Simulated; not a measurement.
Start from `C[AsH]C` and change one atom or group to get `C[AsH][SeH]`.

PBE0-D4/def2-TZVP geometries, multiplicity 1. Each molecule was computed in one conformer, which needn't be the lowest.

Scalar relativity is left out up to krypton. Spin–orbit coupling is left out; it splits and shifts lone-pair levels of the heavy atoms by tenths of an eV.

```
                                        property  `C[AsH]C`
             HOMO–LUMO gap (PBE/def2-TZVPP) / eV       5.55
             HOMO energy (B3LYP/def2-TZVPP) / eV      -6.59
size of the dipole moment (B3LYP/def2-TZVPP) / D       0.96
              HOMO energy (PBE0/def2-TZVPP) / eV      -6.77
               LUMO energy (PBE/def2-TZVPP) / eV      -0.12
         HOMO–LUMO gap (ωB97M-V/def2-TZVPP) / eV      11.20
```

Question: Give the same properties after the change, and the shifts. (An estimate is asked.)

Answer: Computed: 
```json
{"property": "HOMO–LUMO gap (PBE/def2-TZVPP) / eV", "`C[AsH][SeH]`": "4.07", "shift": "-1.48"}
{"property": "HOMO energy (B3LYP/def2-TZVPP) / eV", "`C[AsH][SeH]`": "-6.55", "shift": "0.04"}
{"property": "size of the dipole moment (B3LYP/def2-TZVPP) / D", "`C[AsH][SeH]`": "1.36", "shift": "0.40"}
{"property": "HOMO energy (PBE0/def2-TZVPP) / eV", "`C[AsH][SeH]`": "-6.79", "shift": "-0.02"}
{"property": "LUMO energy (PBE/def2-TZVPP) / eV", "`C[AsH][SeH]`": "-1.58", "shift": "-1.46"}
{"property": "HOMO–LUMO gap (ωB97M-V/def2-TZVPP) / eV", "`C[AsH][SeH]`": "10.04", "shift": "-1.16"}
```

The zero-point energy changes by -74.8 kJ/mol with -6 modes. Dipoles are sizes alone; their direction can turn.

Positive LUMOs are unbound, so they and the gaps depend on the basis.

B3LYP here is the variant with VWN-RPA as its local correlation; programs differ in this.

Wall-clock times of runs on species here (8 to 10 atoms): PBE0-D4/def2-TZVPP single point (2 runs), 2.1 to 4.1 s each; B97M-V/def2-TZVPP single point (2 runs), 6.5 to 15 s each; wB97M-V/def2-TZVPP single point (2 runs), 8 to 18 s each; PBE0-D4/def2-TZVP relaxation (2 runs), 24 to 25 s each; PBE0-D4/def2-TZVP vibrational analysis (2 runs), 78 s to 2.9 min each. They ran on 2 to 4 threads (processor not recorded). The program was a development build.
